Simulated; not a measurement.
Two structures, one formula

Two relaxed structures of C2H5Si2 (charge +1), singlet (PBE0-D4/def2-TZVP; forces vanish, vibrations not checked).

A:

Si1  (-0.026, 1.528, -1.138)
C2  (-0.014, 0.118, -0.074)
C3  (0.719, -1.022, -0.073)
Si4  (-0.462, -1.009, 1.320)
H5  (0.888, 1.626, -2.293)
H6  (-0.947, 2.653, -0.907)
H7  (1.506, -1.421, -0.705)
H8  (0.037, -0.678, 2.665)
H9  (-1.700, -1.795, 1.204)
(Å)

B:

Si1  (1.236, -1.271, -0.150)
C2  (0.275, 0.195, -0.341)
C3  (-0.086, 1.371, -0.844)
Si4  (-0.481, -0.838, 1.200)
H5  (0.652, 2.068, -1.240)
H6  (-1.123, 1.702, -0.859)
H7  (1.704, -2.100, -1.290)
H8  (-0.155, -0.048, 2.401)
H9  (-1.779, -1.546, 1.188)
(Å)

Basis: def2-TZVPP; cores frozen in the correlated methods. B3LYP uses VWN-RPA correlation.

(1) Which structure is lower at CCSD(T), and by how much? (Judge from chemistry; the value comes from the calculation.)

(2) Do the other methods give the same order? (Judge from chemistry; the calculation decides.)

The T1 diagnostic stays at or below 0.019.

Results:

(1) The calculation gives: A, by 1.5 kJ/mol (electronic energy, against the other); a gap this small isn't resolved in one triple-zeta basis. By their contacts, A is C₂H₅Si₂ ([SiH2][C]1[CH][SiH2]1), total charge +1 and B is C₂H₅Si₂ ([CH2][C]1[SiH][SiH2]1), total charge +1.

(2) Computed: Not all: PBE-D4, r2SCAN-D4, PBE0-D4, B3LYP-D4 give the other order.

```csv
method,E(B) − E(A) (kJ/mol)
PBE-D4,-23.9
r2SCAN-D4,-12.3
PBE0-D4,-9.1
B3LYP-D4,-3.5
wB97M-V,8.6
HF,41.0
MP2,12.6
CCSD,10.1
CCSD(T),1.5
```

Labels in which every atom is bracketed show which atoms are joined, not bond orders.

For scale, one of the runs: CCSD(T)/def2-TZVPP, 216 basis functions, launched by `dft run in.yaml --threads 2 --pin off --events-out ev --progress --plain --max-ram 4352MiB`. Hardware: 2 CPU threads of an Arm Neoverse V2, shared host. Wall time 61 s; peak host memory 2.9 GiB.
